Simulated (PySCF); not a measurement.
Compound: C₃H₁₄NPSi₃.
Atom-mapped SMILES: `[PH2:1][Si@H:2]1[CH2:3][CH2:4][CH2:5][NH:6][SiH2:7][SiH2:8]1`

Probes without a nucleus sit at each ring's centroid and 1 Å off its mean plane on both sides; NICS is minus the shielding there, NICSzz its component along the normal. Level: GIAO PBE0/pcSseg-1 (PySCF, non-relativistic, gas phase) on the GFN2-xTB geometry, one conformer.

Ring bond lengths (Å), with Mayer bond orders in brackets: Si2–C3 1.916 (0.90), C3–C4 1.524 (1.06), C4–C5 1.537 (1.00), C5–N6 1.444 (0.96), N6–Si7 1.720 (0.99), Si7–Si8 2.314 (0.86), Si8–Si2 2.346 (0.84).

Question: What do the NICS probes read (ppm)?

Answer: 
```tsv
ring	type	NICS(0)	NICS(1), two faces	NICS(1)zz, two faces	rms pucker (Å)	centre to ring atoms, mean (Å)
Si2–C3–C4–C5–N6–Si7–Si8	7-membered ring with N and 3 Si; formal bonds all single	-2.3	-3.5 / -2.1	2.6 / 4.0	0.36	1.94
```

Question: What can be read from them?

Answer: 
- Si2–C3–C4–C5–N6–Si7–Si8: mean NICS(1)zz 3.3 ppm, deshielded. Si2, C3, C4, C5, Si7, Si8 have four or more neighbours, and the NICS criterion for π rings isn't applied.

Question: At the second NICS(1) probe listed for ring Si2–C3–C4–C5–N6–Si7–Si8, 1 Å off the ring, what do the in-plane components average?

Answer: The isotropic value is a third of the trace: (3 × -2.1 − (4.0))/2 = -5.2 ppm.

Question: What are the shieldings of the ring atoms and their hydrogens in the same run (means over atoms taken as equivalent)?

Answer: 
| atoms | environment | σ isotropic (ppm) |
| --- | --- | --- |
| Si2 | SiH silicon | 392.3 |
| C3 | sp3 carbon bound to silicon | 166.2 |
| C4 | ring CH2 carbon | 148.5 |
| C5 | sp3 carbon bound to nitrogen | 136.2 |
| N6 | silicon-bound nitrogen | 235.8 |
| Si7 | SiH2 silicon | 400.7 |
| Si8 | SiH2 silicon | 453.9 |
| H on Si2 | Si–H hydrogen | 27.24 |
| H on C3 | methylene hydrogen | 31.02 |
| H on C3 | methylene hydrogen | 30.31 |
| H on C4 | methylene hydrogen | 30.41 |
| H on C4 | methylene hydrogen | 29.54 |
| H on C5 | methylene hydrogen | 29.77 |
| H on C5 | methylene hydrogen | 28.16 |

The list is cut; further classes of hydrogen are left out.

Time and hardware: the PBE0/pcSseg-1 NMR shielding run behind this (22 atoms in its input) took 99 s of wall time on one thread of Arm Neoverse N1, with a peak memory of 1 GiB. The host was shared, so the time is rough.
